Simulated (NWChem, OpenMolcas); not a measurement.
**A ladder of methods for CH3F3Si (SMILES C[Si](F)(F)F)**

CH3F3Si: 8 atoms, total charge 0, spin state singlet. SMILES: `C[Si](F)(F)F`. The shape is that of a PBE0-D4/def2-TZVP optimisation.

```xyz
8

C    -0.8053   -0.1827    0.5240
Si    0.7028    0.1415   -0.4564
F     1.9734   -0.5472    0.1792
F     0.5694   -0.4030   -1.9324
F     1.0140    1.6860   -0.5578
H    -1.0022   -1.2552    0.5795
H    -0.6903    0.1999    1.5401
H    -1.6698    0.3037    0.0679
```

Quantity: the dipole moment, in D. The values are calculated.

```
                                 level                    kind     program  value (D)  CPU time
    SVWN5/6-31G* (spherical functions)                     LDA  OpenMolcas       2.33         -
      PBE/6-31G* (spherical functions)                     GGA      NWChem       2.23      15 s
     TPSS/6-31G* (spherical functions)                meta-GGA      NWChem       2.18      20 s
   r2SCAN/6-31G* (spherical functions)                meta-GGA  OpenMolcas       2.27         -
    BHLYP/6-31G* (spherical functions)           global hybrid      NWChem       2.41      21 s
   M06-2X/6-31G* (spherical functions)         hybrid meta-GGA      NWChem       2.31      31 s
CAM-B3LYP/6-31G* (spherical functions)  range-separated hybrid      NWChem       2.32      41 s
    wB97X/6-31G* (spherical functions)  range-separated hybrid      NWChem       2.33      49 s
```

The values span 2.18 to 2.41 D. Magnitudes only. Times are those of the runs behind each value, whatever else they computed, on shared processors of several kinds: orders of magnitude only.

Wall-clock times with 8 atoms in the input: NWChem (6 runs), 15 to 49 s each. They ran on one thread of various AMD EPYC, Arm Neoverse and Intel Xeon processors. Each time covers all that its run computed. The hosts were shared with other jobs.
